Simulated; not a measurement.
Th22+, 68 electrons, occupied as [Xe] 4f14 (the NIST ground configuration).

Method: Dirac Kohn-Sham, PBE, spin-unpolarised, spherical densities, point nucleus; computed with a radial shooting solver on a logarithmic mesh with Libxc functionals.

Energy parts (hartree):
total: -26360.1580
kinetic: 32011.6399
electron-nucleus: -66500.5701
Hartree: 8569.0905
exchange-correlation: -440.3183

Orbitals (lengths in bohr, moments of r in powers of bohr):
[
 {"orbital": "1s1/2", "occ.": "2", "eigenvalue (hartree)": "-4054.546", "<r^4>": "2.195e-07", "<1/r>": "118.3", "small-component weight": "1.21e-01"},
 {"orbital": "2s1/2", "occ.": "2", "eigenvalue (hartree)": "-766.2724", "<r^4>": "0.00003012", "<1/r>": "29.76", "small-component weight": "2.85e-02"},
 {"orbital": "2p1/2", "occ.": "2", "eigenvalue (hartree)": "-738.9031", "<r^4>": "0.00001736", "<1/r>": "29.65", "small-component weight": "2.86e-02"},
 {"orbital": "2p3/2", "occ.": "4", "eigenvalue (hartree)": "-612.6403", "<r^4>": "0.00003168", "<1/r>": "22.22", "small-component weight": "2.43e-02"},
 {"orbital": "3s1/2", "occ.": "2", "eigenvalue (hartree)": "-205.6561", "<r^4>": "0.001071", "<1/r>": "10.85", "small-component weight": "9.74e-03"},
 {"orbital": "3p1/2", "occ.": "2", "eigenvalue (hartree)": "-193.2807", "<r^4>": "0.0009128", "<1/r>": "10.75", "small-component weight": "9.69e-03"},
 {"orbital": "3p3/2", "occ.": "4", "eigenvalue (hartree)": "-164.3100", "<r^4>": "0.001415", "<1/r>": "8.784", "small-component weight": "8.45e-03"},
 {"orbital": "3d3/2", "occ.": "4", "eigenvalue (hartree)": "-144.6652", "<r^4>": "0.0009001", "<1/r>": "8.688", "small-component weight": "8.35e-03"},
 {"orbital": "3d5/2", "occ.": "6", "eigenvalue (hartree)": "-138.7155", "<r^4>": "0.001022", "<1/r>": "8.284", "small-component weight": "8.03e-03"},
 {"orbital": "4s1/2", "occ.": "2", "eigenvalue (hartree)": "-64.98965", "<r^4>": "0.02172", "<1/r>": "4.660", "small-component weight": "3.52e-03"},
 {"orbital": "4p1/2", "occ.": "2", "eigenvalue (hartree)": "-59.44985", "<r^4>": "0.02220", "<1/r>": "4.548", "small-component weight": "3.42e-03"},
 {"orbital": "4p3/2", "occ.": "4", "eigenvalue (hartree)": "-51.91095", "<r^4>": "0.03292", "<1/r>": "3.876", "small-component weight": "2.95e-03"},
 {"orbital": "4d3/2", "occ.": "4", "eigenvalue (hartree)": "-43.06271", "<r^4>": "0.03453", "<1/r>": "3.700", "small-component weight": "2.75e-03"},
 {"orbital": "4d5/2", "occ.": "6", "eigenvalue (hartree)": "-41.65699", "<r^4>": "0.03847", "<1/r>": "3.559", "small-component weight": "2.64e-03"},
 {"orbital": "4f5/2", "occ.": "6", "eigenvalue (hartree)": "-30.04362", "<r^4>": "0.04003", "<1/r>": "3.299", "small-component weight": "2.31e-03"},
 {"orbital": "4f7/2", "occ.": "8", "eigenvalue (hartree)": "-29.67811", "<r^4>": "0.04208", "<1/r>": "3.247", "small-component weight": "2.26e-03"},
 {"orbital": "5s1/2", "occ.": "2", "eigenvalue (hartree)": "-27.01589", "<r^4>": "0.3276", "<1/r>": "2.168", "small-component weight": "1.24e-03"},
 {"orbital": "5p1/2", "occ.": "2", "eigenvalue (hartree)": "-24.77803", "<r^4>": "0.3737", "<1/r>": "2.078", "small-component weight": "1.17e-03"},
 {"orbital": "5p3/2", "occ.": "4", "eigenvalue (hartree)": "-22.70812", "<r^4>": "0.5130", "<1/r>": "1.854", "small-component weight": "1.05e-03"},
 {"orbital": "5d3/2", "occ.": "0", "eigenvalue (hartree)": "-19.23980", "<r^4>": "0.6757", "<1/r>": "1.708", "small-component weight": "9.21e-04"},
 {"orbital": "5d5/2", "occ.": "0", "eigenvalue (hartree)": "-18.87057", "<r^4>": "0.7306", "<1/r>": "1.664", "small-component weight": "8.95e-04"},
 {"orbital": "6s1/2", "occ.": "0", "eigenvalue (hartree)": "-14.84826", "<r^4>": "2.860", "<1/r>": "1.227", "small-component weight": "5.91e-04"}
]

The highest occupied level is 5p3/2 at -617.92 eV. Summed over all electrons, <r^2> = 9.750 bohr^2, which gives a Langevin (diamagnetic) susceptibility term of -7.72 x 10^-6 cm^3/mol. For comparison, the ionisation energy in NIST's Atomic Spectra Database is 650 eV (theoretical). In exact Kohn-Sham theory the highest level is minus the ionisation energy, but local and semilocal functionals leave it too shallow, through self-interaction and a potential that decays too fast; potentials with the right tail come closer. The density falls to 0.001 e/bohr^3 at r = 1.64 bohr.

Cost: the calculation behind this took 0.15 s (wall time) on one thread (processor not recorded).
